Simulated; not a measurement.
Consider the formal exchange of groups at the Si–N bond: `N[Si]1(F)CCO1` + CH₄ → `C[Si]1(F)CCO1` + NH₃.

Isolated molecules relaxed with PBE0-D4/def2-TZVP; ΔE leaves out vibrations. CCSD(T)/CBS is the MP2 limit (def2-TZVPP, def2-QZVPP) plus CCSD(T) − MP2 in def2-TZVPP, frozen cores. This one scheme is used for every species. DFT in def2-TZVPP. Each species was taken in one conformer, which may not be the lowest.

```tsv
level	ΔE (kJ/mol)
PBE-D4	67.4
r2SCAN-D4	74.9
PBE0-D4	70.3
ωB97X-V	73.2
PBE	67.9
HF/def2-QZVPP	84.3
HF/CBS(def2)	84.3
MP2/CBS(def2)	75.5
```

**Question.** What does CCSD(T)/CBS give? (An estimate is asked.)

**Answer.** Computed: +73.6 kJ/mol. The listed levels differ from it by -6.2, 1.3, -3.3, -0.4, -5.7, 10.7, 10.7, 1.9 kJ/mol.

Largest T1 diagnostic among the species: 0.011.

In def2-TZVPP, CCSD(T) changes the Hartree–Fock value by −10.4 kJ/mol (the triples alone add −1.3 kJ/mol) and MP2 changes it by −8.6 kJ/mol.

CCSD(T)/CBS has its own doubt, a few kJ/mol and more with outer-core shells, so smaller differences from it don't rank the levels.

Wall-clock times of runs on species here: MP2/def2-QZVPP single point (2 runs), 4.4 to 24 s each. They ran on 2 to 4 threads of AMD EPYC 7R13 or Arm Neoverse V2, plus one NVIDIA H100 GPU for one of the runs. Shared hosts and GPUs; development build.
